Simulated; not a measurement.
Values are calculated unless marked as measured or tabulated.
Charge is removed step by step from the 5f up level of Am, starting from [Rn] 5f(up 7, down 0) 7s2. Code: a radial shooting solver on a logarithmic mesh with Libxc functionals. Model: scalar-relativistic Kohn-Sham, PBE, spin-polarised, spherical densities, point nucleus.

removed (e)  E - E(0) (eV)  eigenvalue (eV)  E minus straight line (eV)
0                    0.000           -3.691                       0.000
0.125                0.545           -4.959                      -0.602
0.25                 1.253           -6.275                      -1.043
0.375                2.127           -7.634                      -1.316
0.5                  3.175           -9.034                      -1.417
0.625                4.399          -10.472                      -1.340
0.75                 5.806          -11.944                      -1.081
0.875                7.399          -13.450                      -0.636
1                    9.182          -14.987                       0.000

Removing the whole electron costs 9.182 eV by Delta-SCF, against 3.691 eV from minus the eigenvalue at the starting occupation. Slater's transition state (half an electron removed) gives 9.034 eV. Integrating minus the eigenvalue over the occupation (Janak's theorem) gives 9.135 eV. In this scalar-relativistic scheme the density is built from large components alone, so the theorem holds only approximately. The mean slope of the eigenvalue, de/dn, is 11.3 eV per electron.

Run times: 9 timed runs behind this took 0.4 to 0.42 s of wall time each (median 0.41 s), on one thread (processor not recorded).
